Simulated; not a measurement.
Values are calculated unless marked as measured or tabulated.
Effect of the nuclear size on neutral meitnerium, [Rn] 5f14 6d7 7s2. Code: a radial shooting solver on a logarithmic mesh with Libxc functionals. Model: Dirac Kohn-Sham, BLYP, spin-unpolarised, spherical densities, finite nucleus; open shells are shared between the two j in proportion to 2j + 1; Fermi nuclear charge, rms radius 6.02 fm. The rms radius is varied about that value; shifts are against it.

[
 {"rms radius (fm)": "5.0083", "total energy shift (eV)": "-625", "density at nucleus (e/bohr^3)": "3.136e+07", "1s1/2 shift (meV)": "-226000", "2s1/2 shift (meV)": "-46500", "6s1/2 shift (meV)": "-211", "6p1/2 shift (meV)": "-21.1", "7s1/2 shift (meV)": "-19.8", "6d5/2 shift (meV)": "8.48", "7p1/2 (empty) shift (meV)": "1.23"},
 {"rms radius (fm)": "5.8029", "total energy shift (eV)": "-135", "density at nucleus (e/bohr^3)": "2.762e+07", "1s1/2 shift (meV)": "-48900", "2s1/2 shift (meV)": "-10000", "6s1/2 shift (meV)": "-45.6", "6p1/2 shift (meV)": "-4.59", "7s1/2 shift (meV)": "-4.28", "6d5/2 shift (meV)": "1.84", "7p1/2 (empty) shift (meV)": "0.266"},
 {"rms radius (fm)": "6.0196", "total energy shift (eV)": "0", "density at nucleus (e/bohr^3)": "2.675e+07", "1s1/2 shift (meV)": "0.000", "2s1/2 shift (meV)": "0.000", "6s1/2 shift (meV)": "0.000", "6p1/2 shift (meV)": "0.000", "7s1/2 shift (meV)": "0.000", "6d5/2 shift (meV)": "0.000", "7p1/2 (empty) shift (meV)": "0.000"},
 {"rms radius (fm)": "6.5132", "total energy shift (eV)": "311", "density at nucleus (e/bohr^3)": "2.499e+07", "1s1/2 shift (meV)": "112000", "2s1/2 shift (meV)": "23100", "6s1/2 shift (meV)": "105", "6p1/2 shift (meV)": "10.6", "7s1/2 shift (meV)": "9.81", "6d5/2 shift (meV)": "-4.22", "7p1/2 (empty) shift (meV)": "-0.609"},
 {"rms radius (fm)": "7.3259", "total energy shift (eV)": "830", "density at nucleus (e/bohr^3)": "2.257e+07", "1s1/2 shift (meV)": "300000", "2s1/2 shift (meV)": "61500", "6s1/2 shift (meV)": "279", "6p1/2 shift (meV)": "28.4", "7s1/2 shift (meV)": "26.1", "6d5/2 shift (meV)": "-11.3", "7p1/2 (empty) shift (meV)": "-1.62"}
]

Slopes of the eigenvalues against <r^2> in GHz/fm^2, as finite differences over the two radii next to the reference (eigenvalue slopes, not the field-shift constants of lines): 1s1/2 4460000, 2s1/2 915000, 6s1/2 4150, 6p1/2 419, 7s1/2 389, 6d5/2 -167, 7p1/2 (empty) -24.2.

Timing: 5 timed runs behind this took 0.16 to 0.17 s of wall time each (median 0.17 s), on one thread (processor not recorded).
